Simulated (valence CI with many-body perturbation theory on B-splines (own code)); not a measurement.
Values are calculated unless marked as measured or tabulated.
## Energy levels of Og104+

Level of theory: relativistic CI+MBPT: four valence electrons over a frozen Dirac-Fock core [Ne], radial functions for each j: 11 s, 11 p, 9 d, 7 f, 5 g, 2 h, 1 i, with the one-electron correlation potential Σ1, the two-electron term Σ2, the three-electron term Σ3, Breit, model QED; selected CI, second order for the rest (own B-spline code, finite nucleus).

The last digits are not significant, and no measured levels were compared; by estimate large intervals hold to a few tenths of a per cent, small ones and those within an open d or f shell to about a per cent. The start configuration was taken from a lighter ion of the sequence.

Levels 1 to 45 of 82, with energies above the lowest level, (3s^2 3p1/2^2) J=0. "Leading %" is the weight of the configuration and term that name the level; weights of strongly mixed levels are sums over their largest components and can fall short. In the jj column 3d3/2^4 stands for four electrons in 3d with j = 3/2.

| No. | Configuration | Term | J | E (eV) | Leading % | Leading jj | Second component |
| --- | --- | --- | --- | --- | --- | --- | --- |
| 1 | 3s2 3p2 | 3P | 0 | 0.0 | 67 | 3s^2 3p1/2^2 (100 %) | 33 % 3s2 3p2 1S |
| 2 | 3s2 3p2 | 3P | 1 | 4073.3 | 100 | 3s^2 3p1/2 3p3/2 (100 %) |  |
| 3 | 3s2 3p2 | 1D | 2 | 4085.8 | 66 | 3s^2 3p1/2 3p3/2 (100 %) | 34 % 3s2 3p2 3P |
| 4 | 3s 3p3 | 3P° | 2 | 4400.5 | 49 | 3s 3p1/2^2 3p3/2 (99 %) | 23 % 3s 3p3 5S° |
| 5 | 3s 3p3 | 1P° | 1 | 4443.9 | 26 | 3s 3p1/2^2 3p3/2 (80 %) | 23 % 3s 3p3 3D° |
| 6 | 3s2 3p 3d | 3F° | 2 | 4470.5 | 74 | 3s^2 3p1/2 3d3/2 (99 %) | 20 % 3s2 3p 3d 1D° |
| 7 | 3s2 3p 3d | 3D° | 1 | 4568.1 | 40 | 3s^2 3p1/2 3d3/2 (80 %) | 26 % 3s2 3p 3d 1P° |
| 8 | 3s 3p2 3d | 3D | 1 | 4809.0 | 49 | 3s 3p1/2^2 3d3/2 (100 %) | 32 % 3s 3p2 3d 5F |
| 9 | 3s 3p2 3d | 3D | 2 | 4824.3 | 30 | 3s 3p1/2^2 3d3/2 (100 %) | 16 % 3s 3p2 3d 3F |
| 10 | 3s2 3p 3d | 3P° | 2 | 5200.2 | 48 | 3s^2 3p1/2 3d5/2 (100 %) | 35 % 3s2 3p 3d 3D° |
| 11 | 3s2 3p 3d | 3F° | 3 | 5205.8 | 46 | 3s^2 3p1/2 3d5/2 (100 %) | 32 % 3s2 3p 3d 1F° |
| 12 | 3s 3p2 3d | 3D | 3 | 5528.6 | 40 | 3s 3p1/2^2 3d5/2 (100 %) | 16 % 3s 3p2 3d 5D |
| 13 | 3s 3p2 3d | 3D | 2 | 5558.4 | 27 | 3s 3p1/2^2 3d5/2 (100 %) | 23 % 3s 3p2 3d 3F |
| 14 | 3s2 3p2 | 3P | 2 | 8182.4 | 66 | 3s^2 3p3/2^2 (99 %) | 33 % 3s2 3p2 1D |
| 15 | 3s2 3p2 | 1S | 0 | 8219.5 | 66 | 3s^2 3p3/2^2 (99 %) | 33 % 3s2 3p2 3P |
| 16 | 3s 3p3 | 3D° | 2 | 8453.1 | 50 | 3s 3p1/2 3p3/2^2 (96 %) | 45 % 3s 3p3 5S° |
| 17 | 3s 3p3 | 3D° | 3 | 8488.4 | 97 | 3s 3p1/2 3p3/2^2 (97 %) |  |
| 18 | 3s 3p3 | 3P° | 0 | 8505.4 | 84 | 3s 3p1/2 3p3/2^2 (84 %) | 15 % 3s2 3p 3d 3P° |
| 19 | 3s 3p3 | 1D° | 2 | 8531.5 | 56 | 3s 3p1/2 3p3/2^2 (72 %) | 14 % 3s2 3p 3d 3D° |
| 20 | 3s 3p3 | 3P° | 1 | 8536.3 | 27 | 3s 3p1/2 3p3/2^2 (79 %) | 22 % 3s 3p3 3S° |
| 21 | 3s 3p3 | 3P° | 1 | 8558.0 | 34 | 3s 3p1/2 3p3/2^2 (99 %) | 26 % 3s 3p3 3S° |
| 22 | 3s2 3p 3d | 3F° | 3 | 8620.7 | 51 | 3s^2 3p3/2 3d3/2 (97 %) | 38 % 3s2 3p 3d 1F° |
| 23 | 3s2 3p 3d | 3D° | 2 | 8637.2 | 36 | 3s^2 3p3/2 3d3/2 (68 %) | 21 % 3s 3p3 1D° |
| 24 | 3s2 3p 3d | 3P° | 1 | 8638.7 | 42 | 3s^2 3p3/2 3d3/2 (79 %) | 31 % 3s2 3p 3d 3D° |
| 25 | 3s2 3p 3d | 3P° | 0 | 8640.8 | 84 | 3s^2 3p3/2 3d3/2 (84 %) | 15 % 3s 3p3 3P° |
| 26 | 3s 3p2 3d | 5F | 2 | 8828.0 | 32 | 3s 3p1/2 3p3/2 3d3/2 (82 %) | 15 % 3s 3p2 3d 3F |
| 27 | 3s 3p2 3d | 5D | 0 | 8839.2 | 75 | 3s 3p1/2 3p3/2 3d3/2 (96 %) | 14 % 3s 3p2 3d 3P |
| 28 | 3s 3p2 3d | 5D | 1 | 8842.8 | 47 | 3s 3p1/2 3p3/2 3d3/2 (100 %) | 24 % 3s 3p2 3d 5F |
| 29 | 3s 3p2 3d | 5F | 3 | 8852.8 | 38 | 3s 3p1/2 3p3/2 3d3/2 (100 %) | 36 % 3s 3p2 3d 3F |
| 30 | 3p4 | 3P | 2 | 8874.3 | 37 | 3p1/2^2 3p3/2^2 (55 %) | 18 % 3p4 1D |
| 31 | 3s 3p2 3d | 3G | 4 | 8884.2 | 34 | 3s 3p1/2 3p3/2 3d3/2 (100 %) | 24 % 3s 3p2 3d 1G |
| 32 | 3p4 | 1S | 0 | 8902.8 | 44 | 3p1/2^2 3p3/2^2 (67 %) | 23 % 3p4 3P |
| 33 | 3s 3p2 3d | 3F | 2 | 8910.7 | 53 | 3s 3p1/2 3p3/2 3d3/2 (88 %) | 9 % 3s 3p2 3d 3P |
| 34 | 3s 3p2 3d | 3G | 3 | 8926.4 | 30 | 3s 3p1/2 3p3/2 3d3/2 (100 %) | 22 % 3s 3p2 3d 1F |
| 35 | 3s 3p2 3d | 3D | 1 | 8938.4 | 39 | 3s 3p1/2 3p3/2 3d3/2 (100 %) | 16 % 3s 3p2 3d 5F |
| 36 | 3s 3p2 3d | 3D | 3 | 8942.1 | 29 | 3s 3p1/2 3p3/2 3d3/2 (100 %) | 23 % 3s 3p2 3d 3F |
| 37 | 3s 3p2 3d | 3P | 1 | 8944.9 | 30 | 3s 3p1/2 3p3/2 3d3/2 (100 %) | 29 % 3s 3p2 3d 5P |
| 38 | 3s 3p2 3d | 3D | 2 | 8951.8 | 27 | 3s 3p1/2 3p3/2 3d3/2 (86 %) | 14 % 3s 3p2 3d 5P |
| 39 | 3s 3p2 3d | 3F | 2 | 8995.8 | 19 | 3s 3p1/2 3p3/2 3d3/2 (64 %) | 15 % 3s2 3d2 3F |
| 40 | 3s 3p2 3d | 3D | 1 | 9001.6 | 33 | 3s 3p1/2 3p3/2 3d3/2 (100 %) | 29 % 3s 3p2 3d 1P |
| 41 | 3s 3p2 3d | 3P | 0 | 9010.0 | 37 | 3s 3p1/2 3p3/2 3d3/2 (46 %) | 18 % 3s2 3d2 3P |
| 42 | 3s2 3d2 | 3F | 2 | 9081.1 | 44 | 3s^2 3d3/2^2 (64 %) | 17 % 3s2 3d2 1D |
| 43 | 3s2 3d2 | 3P | 0 | 9129.9 | 43 | 3s^2 3d3/2^2 (69 %) | 26 % 3s2 3d2 1S |
| 44 | 3s 3p 3d2 | 5G° | 2 | 9232.5 | 20 | 3s 3p1/2 3d3/2^2 (50 %) | 13 % 3p3 3d 3D° |
| 45 | 3p3 3d | 3P° | 0 | 9263.2 | 51 | 3p1/2^2 3p3/2 3d3/2 (77 %) | 17 % 3p3 3d 5D° |

The ionisation energy to 3s2 3p 2P°_1/2 of the next ion comes out as 22517 eV. All 82 levels together are meant to be complete up to 9969.0 eV.

The calculation behind this took 3.8 min on one thread of Arm Neoverse V2. The host was shared with other jobs.
